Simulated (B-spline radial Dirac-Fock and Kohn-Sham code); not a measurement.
## X-ray form factors of meitnerium in several charge states

Method: Dirac-Fock densities. Computed with a radial finite-basis atomic code.

Configurations: Mt⁶⁶⁺ [Kr] 4d7; Mt⁶⁷⁺ [Kr] 4d6; Mt⁶⁹⁺ [Kr] 4d4; Mt⁷¹⁺ [Kr] 4d2. The first column is f₀ of Mt⁶⁶⁺, the others are differences from it.

```csv
s (Å⁻¹),Mt⁶⁶⁺,Δ Mt⁶⁷⁺,Δ Mt⁶⁹⁺,Δ Mt⁷¹⁺
0,43.000,-1.000,-3.000,-5.000
0.05,42.976,-0.999,-2.996,-4.993
0.1,42.905,-0.994,-2.983,-4.973
0.15,42.787,-0.987,-2.963,-4.939
0.2,42.622,-0.978,-2.934,-4.891
0.25,42.411,-0.965,-2.897,-4.831
0.3,42.157,-0.950,-2.852,-4.758
0.35,41.859,-0.932,-2.801,-4.673
0.4,41.519,-0.913,-2.742,-4.577
0.45,41.140,-0.891,-2.677,-4.470
0.5,40.723,-0.866,-2.605,-4.353
0.6,39.783,-0.813,-2.446,-4.091
0.7,38.719,-0.753,-2.269,-3.800
0.8,37.551,-0.688,-2.078,-3.485
0.9,36.299,-0.621,-1.878,-3.155
1,34.985,-0.552,-1.673,-2.817
1.1,33.631,-0.483,-1.469,-2.479
1.2,32.257,-0.416,-1.268,-2.147
1.4,29.522,-0.291,-0.894,-1.524
1.6,26.909,-0.184,-0.573,-0.988
```
